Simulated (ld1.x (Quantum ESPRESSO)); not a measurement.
# U (Z = 92): one change to a TM semilocal potential, before and after

| Property | Result |
| --- | --- |
| Element | U |
| Generator | ld1.x (Quantum ESPRESSO) 7.5 |
| Type | norm-conserving Troullier–Martins (semilocal form) |
| Functional | revPBE |
| Relativity | scalar-relativistic |
| Frozen core | [Xe] 4f14 5d10 6s2 |
| Valence charge | 12 |
| Reference configuration | 5f3 6p6 6d1 7s1.5 7p0 (charge +0.5) |
| Partial waves | 7s (bound): rc 3.45 bohr; 6p (bound): rc 2.00 bohr; 5f (bound): rc 1.20 bohr; 6d (bound): rc 4.05 bohr |
| Local potential | the d channel |
| Core correction | Bessel-smoothed model core, default radius (core density twice the valence density) |

Change: wave 6d (bound): rc 4.05 bohr becomes 6d (bound): rc 5.00 bohr.

Cutoffs: the cutoffs (Ry, on a coarse ladder) from which the occupation-weighted sum of valence levels, in a spherical-Bessel basis at the reference potential, stays within 10 and 1 mRy of its value at 400 Ry; they do not see the model core or the augmentation charge, which bear on the density cutoff. Errors are all-electron minus pseudo energies relative to the spin-unpolarised reference configuration.

**Question.** What does the change do?

**Answer.** The potential gets neither clearly harder nor softer (120 Ry and 160 Ry → 120 Ry and 160 Ry); of the 6 tests that both files solve, the error grows in 4 and shrinks in 2 by more than 15 % and 0.3 meV (median size 27.0 → 28.1 meV); neither file shows a bound ghost at the reference potential, the only one tested. A semilocal file is local in each channel, so a ghost entry of none says nothing of the separable form that plane-wave codes build from it.

| quantity | base | changed |
| --- | --- | --- |
| cutoff, loose | 120 Ry | 120 Ry |
| cutoff, tight | 160 Ry | 160 Ry |
| bound ghosts | none | none |
| tests counted (converged, no solver errors) | 6 of 7 | 6 of 7 |
| error for 5f3 6p6 6d1 7s2 7p0, meV [ΔE -2.69 eV] | +1.1 | +0.3 |
| error for 5f3 6p6 6d1 7s1 7p0, meV [ΔE 3.94 eV] | -3.4 | -4.7 |
| error for 5f3 6p6 6d1 7s0 7p0, meV [ΔE 15.85 eV] | -27 | -43 |
| error for 5f4 6p6 6d0 7s2 7p0, meV [ΔE -2.81 eV] | -111 | -164 |
| error for 5f4 6p6 6d0 7s1 7p0, meV [ΔE 3.30 eV] | -196 | -246 |
| error for 5f3 6p6 6d2 7s0 7p0, meV [ΔE 5.41 eV] | -27 | -14 |

Base: Tests not counted: 5f3 6p6 6d0 7s2 7p1 (pseudo-atom not self-consistent, printed error -26.6 eV). Changed file: Tests not counted: 5f3 6p6 6d0 7s2 7p1 (pseudo-atom not self-consistent, printed error -26.6 eV).

Of two timed runs behind this, the shorter took 3.7 s of wall time and the longer 5.7 s, on one thread (processor not recorded).
